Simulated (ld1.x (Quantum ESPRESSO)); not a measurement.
Plane-wave convergence, TM potential for Tc

| Quantity | Value |
| --- | --- |
| Element | technetium |
| Generator | ld1.x (Quantum ESPRESSO) 7.5 |
| Type | norm-conserving Troullier–Martins (Kleinman–Bylander form) |
| Functional | BLYP |
| Relativity | scalar-relativistic |
| Frozen core | [Ar] 3d10 |
| Valence charge | 15 |
| Reference configuration | 4s2 4p6 4d5 5s0.5 5p0 (charge +1.5) |
| Partial waves | 4s (bound): rc 1.85 bohr; 4p (bound): rc 1.30 bohr; 4d (bound): rc 1.45 bohr |
| Local potential | all-electron potential smoothed inside 1.35 bohr (lloc = -1) |
| Core correction | Bessel-smoothed model core inside 1.05 bohr |

Occupied shells without a wave of their own: 5s. They enter only through the test configuration that unscreens the potential, and ld1.x also counts them in the model core charge.

The pseudo-atom Hamiltonian at the reference potential is diagonalised in spherical Bessel functions j_l(qr) that vanish at 20 bohr, with q² up to the cutoff. All-electron valence levels (Ry): 4s -6.2511, 5s -1.0987, 4p -4.1891, 5p -0.7373, 4d -1.3289.

Task: How do the lowest levels (Ry) of each channel move with the cutoff, and are there ghosts?

Result:

```tsv
cutoff (Ry)	s #1	s #2	s #3	p #1	p #2	d #1	f #1	Σ f·Δε (mRy)
8	-6.1860	-1.1214	-0.3887	-3.3160	-0.6266	-0.7630	-0.1803	8293.5
12	-6.2267	-1.1799	-0.4071	-3.8736	-0.6931	-0.9424	-0.1807	3940.1
18	-6.2328	-1.2073	-0.4183	-4.1206	-0.7310	-1.1411	-0.1809	1438.5
25	-6.2445	-1.2217	-0.4260	-4.1443	-0.7380	-1.2435	-0.1810	753.4
35	-6.2501	-1.2518	-0.4435	-4.1549	-0.7384	-1.3108	-0.1811	327.5
50	-6.2506	-1.2961	-0.4719	-4.1799	-0.7398	-1.3279	-0.1811	68.5
60	-6.2510	-1.3062	-0.4789	-4.1862	-0.7402	-1.3288	-0.1811	21.0
80	-6.2510	-1.3106	-0.4822	-4.1877	-0.7403	-1.3289	-0.1811	9.1
100	-6.2510	-1.3109	-0.4825	-4.1884	-0.7404	-1.3289	-0.1811	4.5
120	-6.2510	-1.3109	-0.4826	-4.1890	-0.7405	-1.3289	-0.1811	1.0
160	-6.2510	-1.3109	-0.4826	-4.1891	-0.7405	-1.3289	-0.1811	0.2
400	-6.2510	-1.3109	-0.4826	-4.1891	-0.7405	-1.3289	-0.1811	0.0
```

Result: no extra level below or beside the all-electron valence levels (s, p, d, f tested); 10 mRy is reached at 70 Ry and 1 mRy at 120 Ry.

The potential misses its own reference levels by up to 2.9 eV, so it is not fit for use. ld1.x takes every shell without a wave as core, so the model core holds the 5s electrons as well and exchange and correlation see them twice. This cancels in the reference configuration, but the file is broken for other ones, and its errors say nothing about a proper core correction. Its largest configuration-test error is +3653 meV.

Cost: the calculation behind this took 2.2 s of wall time on one thread (processor not recorded).
